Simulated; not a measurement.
Reactions of `C=N[C](=C)[GeH3]`.

Program: an electronic-structure code. Geometries: PBE0-D4/def2-TZVP. ΔE: electronic, gas phase. CBS: MP2 limit from def2 TZ/QZ plus the TZ coupled-cluster correction, frozen cores. This one scheme is used for every species. Functionals use def2-TZVPP. For Ge, Se outer-core shells are correlated without core-valence functions, which leaves a few kJ/mol of doubt a bond. Scalar relativity is left out up to krypton. Each species was taken in one conformer, which may not be the lowest.

```csv
reaction,CCSD(T)/CBS(def2) (kcal/mol)
`C=N[C](=C)[GeH3]` → `N=C1C[CH]1[GeH3]`,10.1
`C=N[C](=C)[GeH3]` + H₂Se → `[GeH3][SeH]` + `C=CN=C`,-17.1
`C=N[C](=C)[GeH3]` + `[CH3][AlH2]` → `[CH3][AlH][GeH3]` + `C=CN=C`,-11.5
`C=N[C](=C)[GeH3]` + `CN(C)BF` → `C[N]([GeH3])BF` + `C=NC(=C)C`,-12.3
`C=N[C](=C)[GeH3]` + H₂ → `C=CN=C` + GeH₄,?
`C=N[C](=C)[GeH3]` + H₂ → `C=[CH][GeH3]` + `C=N`,?
`C=N[C](=C)[GeH3]` + `C=C(C)[SiH3]` → `C=[C]([SiH3])[GeH3]` + `C=NC(=C)C`,-3.3
`C=N[C](=C)[GeH3]` + `BNC=C` → `B[N]([GeH3])C=C` + `C=CN=C`,-4.1
`C=N[C](=C)[GeH3]` + `[SiH3][SiH3]` → `[SiH3][SiH2][GeH3]` + `C=CN=C`,-9.5
`C=N[C](=C)[GeH3]` + `[CH3][Ge]([F])([F])[F]` → `[F][Ge]([F])([F])[GeH3]` + `C=NC(=C)C`,?
```

Problem. Fill in the missing values. (Estimate.)

Solution. Computed: `C=N[C](=C)[GeH3]` + H₂ → `C=CN=C` + GeH₄: -8.4 kcal/mol; `C=N[C](=C)[GeH3]` + H₂ → `C=[CH][GeH3]` + `C=N`: -12.0 kcal/mol; `C=N[C](=C)[GeH3]` + `[CH3][Ge]([F])([F])[F]` → `[F][Ge]([F])([F])[GeH3]` + `C=NC(=C)C`: -2.0 kcal/mol.

Largest T1 diagnostic: 0.013, for `BNC=C`.

Wall-clock times of runs on species here (2 to 13 atoms): PBE0-D4/def2-TZVPP single point (22 runs), 0.05 to 9 s each on 2 to 4 threads, plus one NVIDIA H100 GPU for one of the runs; PBE0-D4/def2-TZVP vibrational analysis (17 runs), 0.15 s to 3 min each on 2 to 4 threads. They ran on various AMD EPYC, Arm Neoverse and Intel Xeon processors (where recorded). Some hosts and some GPUs were shared, so the times are rough. The program was a development build.
